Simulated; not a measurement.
Intended: boron atom (B), doublet, CCSD/def2-SV(P).

The input:
Input:
```yaml
crystal:
  periodic: [false, false, false]
  atoms:
    - {symbol: B, position_ang: [0.00000000, 0.00000000, 0.00000000]}
basis:
  gaussian:
    orbitals: def2-SV_P_.json
magnetization: {spin_polarized: true, initial_magnetization: 1}
correlation: {method: ccsdt_}
```
The basis file holds def2-SV(P) in the JSON format of the Basis Set Exchange.

What the program printed (banner, timings and long lists left out):

```
Error: YAML parse error: error: line 9 column 23: unknown variant `ccsdt_`, expected one of mp2, rpa, ccsd, ccsd_t, bccd, bccd_t, ccsdt, ccsdt_q, ccsdt_q_b, ccsdtq, fci, sc_nevpt2, fic_nevpt4_sd, fic_mrcisd_q, fic_mrcisd_q_relaxed
 --> <input>:9:23
  |
7 |     orbitals: def2-SV_P_.json
8 | magnetization: {spin_polarized: true, initial_magnetization: 1}
9 | correlation: {method: ccsdt_}
  |                       ^ unknown variant `ccsdt_`, expected one of mp2, rpa, ccsd, ccsd_t, bccd, bccd_t, ccsdt, ccsdt_q, ccsdt_q_b, ccsdtq, fci, sc_nevpt2, fic_nevpt4_sd, fic_mrcisd_q, fic_mrcisd_q_relaxed
```

Q: Why isn't this the intended calculation, and what should change?

A: The method is mistyped: `ccsdt_` is not a name the program accepts, and CCSD is written `ccsd`. The program stops before any SCF cycle: `Error: YAML parse error: error: line 9 column 23: unknown variant 'ccsdt_', expected one of mp2, rpa, ccsd, ccsd_t, bccd, bccd_t, ccsdt, ccsdt_q, ccsdt_q_b, ccsdtq, fci, sc_nevpt2, fic_nevpt4_sd, fic_mrcisd_q, fic_mrcisd_q_relaxed`. Mend: ccsd.
```diff
 magnetization: {spin_polarized: true, initial_magnetization: 1}
-correlation: {method: ccsdt_}
+correlation: {method: ccsd}
```
The mended run converges to -24.55745 Eh (unrestricted Hartree–Fock reference, 1s core frozen).
